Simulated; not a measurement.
Gas-phase electronic energies from the program, PBE0-D4/def2-TZVP geometries. CBS: MP2 limit from def2 TZ/QZ plus the TZ coupled-cluster correction, frozen cores. Functionals use def2-TZVPP. B3LYP here is the variant with VWN-RPA as its local correlation; programs differ in this. Elements past krypton have def2 core potentials. For W outer-core shells are correlated without core-valence functions, which leaves a few kJ/mol of doubt a bond. Each species was taken in one conformer, which may not be the lowest.

Reaction (substitution at a C–N bond): `C=N[SiH2]NC` + `[OH][W]([F])(=[S])=[S]` → `C[O][W]([F])(=[S])=[S]` + `C=N[SiH2]N`

`C=N[SiH2]NC`:

```xyz
13

C    -0.114    0.262   -2.455
N    -0.588   -0.474   -1.553
Si    0.365   -1.024   -0.189
N    -0.241   -0.512    1.320
C    -0.202    0.862    1.771
H    -0.741    0.597   -3.291
H     0.931    0.616   -2.479
H     1.753   -0.484   -0.333
H     0.327   -2.505   -0.217
H    -0.976   -1.057    1.743
H     0.686    1.353    1.364
H    -1.075    1.450    1.460
H    -0.126    0.915    2.861
```

`[OH][W]([F])(=[S])=[S]`:

Z-matrix (Å, degrees):
```
W
F 1 1.849
S 1 2.117 2 109.4
O 1 1.862 2 111.2 3 121.2
S 1 2.119 2 109.5 3 -119.5
H 4 0.962 1 123.6 2 -104.0
```

`C[O][W]([F])(=[S])=[S]`:

Z-matrix (Å, degrees):
```
C
W 1 3.087
O 1 1.406 2 19.9
H 1 1.093 2 99.4 3 122.8
H 1 1.091 2 128.1 3 -1.6
H 1 1.093 2 98.7 3 -125.3
S 2 2.123 1 100.1 3 -123.1
F 2 1.854 1 126.2 3 2.0
S 2 2.123 1 99.3 3 126.4
```

`C=N[SiH2]N`:

Z-matrix (Å, degrees):
```
Si
N 1 1.750
N 1 1.708 2 114.0
H 1 1.493 2 109.5 3 120.4
H 1 1.482 2 105.7 3 -118.9
C 2 1.257 1 123.1 3 -123.4
H 3 1.007 1 120.1 2 76.0
H 3 1.007 1 120.3 2 -69.0
H 6 1.097 2 120.7 1 -179.8
H 6 1.104 2 124.1 1 0.2
```

```
          level  ΔE (kJ/mol)  difference from CCSD(T)/CBS
         PBE-D4         -0.7                          0.0
      r2SCAN-D4         -2.9                         -2.2
        PBE0-D4          0.3                          1.0
       B3LYP-D4         -4.5                         -3.8
        ωB97M-V          1.0                          1.7
            PBE         -0.9                         -0.2
         r2SCAN         -3.0                         -2.3
           PBE0          0.2                          0.9
  HF/def2-TZVPP         -7.3                         -6.6
 MP2/def2-TZVPP         -3.9                         -3.2
CCSD/def2-TZVPP         -1.8                         -1.1
  HF/def2-QZVPP         -7.4                         -6.7
 MP2/def2-QZVPP         -2.7                         -2.0
   HF/CBS(def2)         -7.4                         -6.7
  MP2/CBS(def2)         -1.7                         -1.0
 CCSD/CBS(def2)          0.4                          1.1
    CCSD(T)/CBS         -0.7                            0
```

Largest T1 diagnostic among the species: 0.022, so the coupled-cluster value is less sure than usual.

In def2-TZVPP, CCSD(T) changes the Hartree–Fock value by +4.4 kJ/mol (the triples alone add −1.1 kJ/mol) and MP2 changes it by +3.4 kJ/mol.

CCSD(T)/CBS has its own doubt, a few kJ/mol and more with outer-core shells, so smaller differences from it don't rank the levels.

Wall times of runs on species here (6 to 13 atoms): PBE-D4/def2-TZVPP single point (4 runs), 2.4 to 3.3 s each; B3LYP-D4/def2-TZVPP single point (4 runs), 4.4 to 4.9 s each; B97M-V/def2-TZVPP single point (3 runs), 6 to 9.5 s each; wB97M-V/def2-TZVPP single point (4 runs), 8.5 to 14 s each; PBE0-D4/def2-TZVP relaxation (4 runs), 25 to 42 s each; CCSD(T)/def2-TZVPP single point (4 runs), 62 s to 5.9 min each. They ran on 2 to 8 threads of various Arm Neoverse and Intel Xeon processors. The hosts were shared, and the program was a development build.
